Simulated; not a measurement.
Q: The mean radii <r> (bohr) of the occupied orbitals of an atom or ion are listed with their occupations. All-electron calculation, scalar-relativistic Kohn-Sham, OLYP, spin-polarised, spherical densities, finite nucleus; Fermi nuclear charge, rms radius of each element as measured or else 0.836 A^(1/3) + 0.57 fm. Program: a radial shooting solver on a logarithmic mesh with Libxc functionals.

| orbital | occ. | <r> |
|---|---|---|
| 1s down | 1 | 0.01388 |
| 1s up | 1 | 0.01388 |
| 2s up | 1 | 0.05828 |
| 2s down | 1 | 0.05827 |
| 2p up | 3 | 0.05412 |
| 2p down | 3 | 0.05412 |
| 3s up | 1 | 0.1503 |
| 3s down | 1 | 0.1503 |
| 3p up | 3 | 0.1542 |
| 3p down | 3 | 0.1542 |
| 3d up | 5 | 0.1402 |
| 3d down | 5 | 0.1402 |
| 4s up | 1 | 0.3259 |
| 4s down | 1 | 0.3259 |
| 4p up | 3 | 0.3505 |
| 4p down | 3 | 0.3505 |
| 4d up | 5 | 0.3639 |
| 4d down | 5 | 0.3639 |
| 4f up | 7 | 0.3617 |
| 4f down | 7 | 0.3616 |
| 5s up | 1 | 0.6814 |
| 5s down | 1 | 0.6810 |
| 5p up | 3 | 0.7664 |
| 5p down | 3 | 0.7657 |
| 5d up | 5 | 0.9014 |
| 5d down | 5 | 0.9004 |
| 6s up | 1 | 1.473 |
| 6s down | 1 | 1.476 |
| 6p up | 3 | 1.757 |
| 6p down | 3 | 1.764 |
| 5f up | 1 | 1.374 |

Name the element and its charge. Open shells, if any, are filled with parallel spins first.

A: Z = 91, protactinium, charge +4: Pa4+ in [Rn] 5f1. The 1s radius gives Z: for a bare nucleus <r> = (2 gamma + 1)/(2Z) with gamma = sqrt(1 - (Z/c)^2), 0.01371 bohr for Z = 91, and screening makes it slightly larger (0.01388 here). The occupations add up to 87, and the charge is Z minus that.

The run behind this took 0.34 s on one thread (processor not recorded).
